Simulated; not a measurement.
Reaction (substitution at a C–Al bond): `[SiH3][CH2][AlH][Cl]` + `O[SiH2]O` → `O[SiH2]OC[SiH3]` + `[AlH2][Cl]`

Computed with an electronic-structure code on PBE0-D4/def2-TZVP structures; ΔE is electronic, products minus reactants. CCSD(T)/CBS is the MP2 limit (def2-TZVPP, def2-QZVPP) plus CCSD(T) − MP2 in def2-TZVPP, frozen cores. This one scheme is used for every species. Each species was taken in one conformer, which may not be the lowest.

```
               species  SCS-MP2/def2-QZVPP energy (Eh)
`[SiH3][CH2][AlH][Cl]`                     -1032.50408
            `O[SiH2]O`                      -441.85032
     `O[SiH2]OC[SiH3]`                      -771.31259
          `[AlH2][Cl]`                      -702.98861
```

(1) Work out ΔE.

Largest T1 diagnostic among the species: 0.012.

Results:

(1) ΔE = (-771.31259) + (-702.98861) − (-1032.50408) − (-441.85032) = 0.05320 Eh = +139.7 kJ/mol. CCSD(T)/CBS gives +140.8 kJ/mol.

In def2-TZVPP, CCSD(T) changes the Hartree–Fock value by +14.9 kJ/mol (the triples alone add +1.4 kJ/mol) and MP2 changes it by +24.9 kJ/mol. From PBE to PBE0 (25 % exact exchange), in def2-TZVPP and without D4, ΔE moves by +3.2 kJ/mol.

Wall times of runs on species here (4 to 13 atoms): PBE0-D4/def2-TZVPP single point (4 runs), 0.5 to 8.5 s each; CCSD(T)/def2-TZVPP single point (4 runs), 0.85 s to 6.2 min each. They ran on 2 to 4 threads of Arm Neoverse V1 or Intel Xeon Platinum 8259CL. The hosts were shared, and the program was a development build.
